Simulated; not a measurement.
An input meant for C3H10Ti⁻, that is TiHMe3 with one electron more (charge -1, doublet).

```yaml
crystal:
  periodic: [false, false, false]
  atoms:
    - {symbol: Ti, position_ang: [0.016584, 0.002472, 0.482011]}
    - {symbol: H, position_ang: [0.043246, 0.034746, 2.195121]}
    - {symbol: C, position_ang: [1.938768, 0.068057, -0.198648]}
    - {symbol: H, position_ang: [2.543558, 0.317807, 0.694848]}
    - {symbol: H, position_ang: [2.090256, 0.845295, -0.966432]}
    - {symbol: H, position_ang: [2.262975, -0.910774, -0.591112]}
    - {symbol: C, position_ang: [-1.025329, 1.634398, -0.167700]}
    - {symbol: H, position_ang: [-1.746943, 1.872773, 0.636354]}
    - {symbol: H, position_ang: [-1.575728, 1.439645, -1.103536]}
    - {symbol: H, position_ang: [-0.346643, 2.492973, -0.309335]}
    - {symbol: C, position_ang: [-0.919502, -1.709533, -0.113936]}
    - {symbol: H, position_ang: [-1.948478, -1.499362, -0.452461]}
    - {symbol: H, position_ang: [-0.071789, -2.201443, -0.602724]}
    - {symbol: H, position_ang: [-0.371789, -2.251443, -0.902724]}
basis:
  gaussian: {orbitals: def2-SVP, fitting: {mean_field: def2-universal-jkfit}}
total_charge: -1
magnetization: {spin_polarized: true, initial_magnetization: 1}
hamiltonian: {xc: {name: SVWN5}}
scf: {omitted_lower_state_checks: [starts]}
output: {forces: true}
```

```sh
$ dft run in.yaml --threads 4 --pin off --events-out ev --progress --plain --max-ram 3916MiB
```

Shortened log:

```
Functional definition: SVWN5
669 factors; integrals over basis functions are off by at most 3.0e-1 eV
mean field evaluation 1: about -26270.2098 eV, gradient 5.3e1 eV
mean field evaluation 2: about -26234.1646 eV, gradient 8.6e1 eV
mean field evaluation 4: about -26278.1882 eV, gradient 3.5e1 eV
mean field evaluation 8: about -26284.7139 eV, gradient 1.1e0 eV
mean field evaluation 16: about -26284.7181 eV, gradient 2.5e-4 eV
mean field -26284.71809267 eV, -965.9455734836 hartree, gradient 5.0e-6 eV, S^2 0.752572; 0 other end points of the search recorded, 0 dependent functions left out
reference -26284.71815978 eV, -965.9455759499 hartree; 26, 25 occupied and 97, 98 virtual orbitals, 669 factors
Total energy: -26284.71815978 eV, -965.9455759499 hartree
Atom 0 at     0.016584     0.002472     0.482011 Å, force    -0.772472    -0.764233     0.299813 eV/Å
Atom 1 at     0.043246     0.034746     2.195121 Å, force    -0.056536     0.165379     0.744227 eV/Å
Atom 2 at     1.938768     0.068057    -0.198648 Å, force     0.067313    -0.044808    -0.099699 eV/Å
Atom 3 at     2.543558     0.317807     0.694848 Å, force     0.189760     0.047465     0.152221 eV/Å
Atom 4 at     2.090256     0.845295    -0.966432 Å, force     0.099235     0.241370    -0.271653 eV/Å
Atom 5 at     2.262975    -0.910774    -0.591112 Å, force     0.330838    -0.603420    -0.323847 eV/Å
Atom 6 at    -1.025329     1.634398    -0.167700 Å, force    -0.265182     0.107259    -0.237900 eV/Å
Atom 7 at    -1.746943     1.872773     0.636354 Å, force    -0.276045     0.076644     0.302458 eV/Å
Atom 8 at    -1.575728     1.439645    -1.103536 Å, force    -0.138459     0.094866    -0.282270 eV/Å
Atom 9 at    -0.346643     2.492973    -0.309335 Å, force     0.247330     0.369007    -0.048957 eV/Å
Atom 10 at    -0.919502    -1.709533    -0.113936 Å, force    -1.929199     4.003950     4.324286 eV/Å
Atom 11 at    -1.948478    -1.499362    -0.452461 Å, force     0.356755    -0.883266    -0.774833 eV/Å
Atom 12 at    -0.071789    -2.201443    -0.602724 Å, force    34.371938     4.096083    32.199275 eV/Å
Atom 13 at    -0.371789    -2.251443    -0.902724 Å, force   -32.225276    -6.906297   -35.983120 eV/Å
Dipole moment:     0.068474     0.129511    -0.711343 e Å
Checks for a lower state left out: starts
```

(1) Something in this input is off. What?

## Answers

(1) One atom was put on top of another. The run converged. The result belongs to that input, not to the species as meant. The highest occupied level of an anion often lies above zero with these methods, and sets without diffuse functions describe the outer electron poorly.

Cost: the calculation behind this (14 atoms in its input) took 1.9 s of wall time on 4 threads of Arm Neoverse V1. The host was shared, and the program was a development build.
